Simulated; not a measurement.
Consider the ligand exchange at the Si–O bond: `C[Si](O)(Br)O[SiH3]` + CH₃OH → `CO[Si](C)(O)Br` + `O[SiH3]`.

Isolated molecules relaxed with PBE0-D4/def2-TZVP; ΔE leaves out vibrations. CCSD(T)/CBS is the MP2 limit (def2-TZVPP, def2-QZVPP) plus CCSD(T) − MP2 in def2-TZVPP, frozen cores. This one scheme is used for every species. DFT in def2-TZVPP. For Br outer-core shells are correlated without core-valence functions, which leaves a few kJ/mol of doubt a bond. Scalar relativity is left out up to krypton. One conformer a species, not always the lowest.

`C[Si](O)(Br)O[SiH3]`:

Z-matrix (Å, degrees):
```
C
Si 1 1.838
H 1 1.091 2 110.6
H 1 1.093 2 109.7 3 -119.8
H 1 1.091 2 110.6 3 120.5
O 2 1.628 1 108.1 3 58.6
Br 2 2.240 1 110.7 3 -60.5
O 2 1.622 1 111.5 3 -178.7
H 6 0.958 2 118.6 1 -170.7
Si 8 1.643 2 144.2 1 119.4
H 10 1.483 8 107.3 2 -177.8
H 10 1.485 8 110.2 2 62.8
H 10 1.484 8 110.3 2 -58.3
```

CH₃OH:

Cartesian coordinates in Å:
```
C -0.209 -0.124 0.260
O 0.556 0.823 -0.449
H -0.612 0.383 1.138
H 0.393 -0.974 0.605
H -1.052 -0.506 -0.329
H 0.924 0.398 -1.226
```

`CO[Si](C)(O)Br`:

```xyz
13

C     1.578   -1.229    0.433
O     0.549   -0.950   -0.489
Si   -0.764   -0.022   -0.238
C    -0.401    1.776   -0.065
O    -1.775   -0.221   -1.495
Br   -1.731   -0.753    1.649
H     2.256   -1.949   -0.026
H     1.176   -1.657    1.356
H     2.146   -0.325    0.681
H    -1.320    2.335    0.120
H     0.282    1.957    0.767
H     0.058    2.151   -0.983
H    -2.055   -1.113   -1.708
```

`O[SiH3]`:

Cartesian coordinates in Å:
```
O 1.256 0.112 -0.231
Si -0.324 0.006 0.227
H 1.467 -0.054 -1.150
H -1.175 0.984 -0.506
H -0.347 0.307 1.677
H -0.877 -1.354 -0.016
```

```
             level  ΔE (kJ/mol)
              PBE0         15.9
     HF/def2-TZVPP         22.1
SCS-MP2/def2-TZVPP         17.4
CCSD(T)/def2-TZVPP         17.3
```

Problem. What does CCSD(T)/CBS give? (Best estimate.)

Solution. Computed: +18.2 kJ/mol. The listed levels differ from it by -2.3, 3.9, -0.8, -0.9 kJ/mol.

Largest T1 diagnostic among the species: 0.011.

In def2-TZVPP, CCSD(T) changes the Hartree–Fock value by −4.8 kJ/mol (the triples alone add −1.0 kJ/mol) and MP2 changes it by −6.1 kJ/mol.

CCSD(T)/CBS has its own doubt, a few kJ/mol and more with outer-core shells, so smaller differences from it don't rank the levels.

Wall-clock times of runs on species here (6 to 13 atoms): PBE0-D4/def2-TZVPP single point (4 runs), 1 to 14 s each on 2 threads, plus one NVIDIA H100 GPU for 2 of the runs; CCSD(T)/def2-TZVPP single point (4 runs), 5.5 to 28 s each on 2 threads, plus one NVIDIA H100 GPU for 2 of the runs; MP2/def2-QZVPP single point (3 runs), 4.3 to 28 s each on 2 threads, plus one NVIDIA H100 GPU for 2 of the runs; PBE0-D4/def2-TZVP vibrational analysis (2 runs), 22 to 29 s each on 2 threads; PBE0-D4/def2-TZVP relaxation (4 runs), 6 to 71 s each on 2 threads, plus one NVIDIA H100 GPU for 2 of the runs; CCSD(T)/def2-QZVPP single point, 87 s on 2 threads. The processor was AMD EPYC 7R13 (where recorded). Some hosts and some GPUs were shared, and the program was a development build.
